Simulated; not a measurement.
The same ligand exchange along the group B, Ga, In.

Isolated molecules relaxed with PBE0-D4/def2-TZVP; ΔE leaves out vibrations. CCSD(T)/CBS is the MP2 limit (def2-TZVPP, def2-QZVPP) plus CCSD(T) − MP2 in def2-TZVPP, frozen cores. This one scheme is used for every species. Functionals use def2-TZVPP. Elements past krypton have def2 core potentials. For Ga, In outer-core shells are correlated without core-valence functions, which leaves a few kJ/mol of doubt a bond. Scalar relativity is left out up to krypton. Each species was taken in one conformer, which may not be the lowest.

| reaction | HF/CBS(def2) (kJ/mol) | ωB97X-V (kJ/mol) |
| --- | --- | --- |
| `NB(F)S` + `CNC` → `CN(C)B(F)S` + NH₃ | 2 | -12 |
| `[NH2][Ga]([F])[SH]` + `CNC` → `C[N](C)[Ga]([F])[SH]` + NH₃ | 13 | 0 |
| `[NH2][In]([F])[SH]` + `CNC` → `C[N](C)[In]([F])[SH]` + NH₃ | 15 | 5 |

(1) Give the CCSD(T)/CBS values in the same order. (Best estimate.)

Largest T1 diagnostic: 0.015, for `[NH2][In]([F])[SH]`.

## Answers

(1) Computed: -17, -5, -1 kJ/mol.

Wall times of runs on species here: PBE0-D4/def2-TZVP vibrational analysis (2 runs), 7.5 to 67 s each. They ran on 2 threads of AMD EPYC 7R13 (where recorded). Some shared hosts; development build.
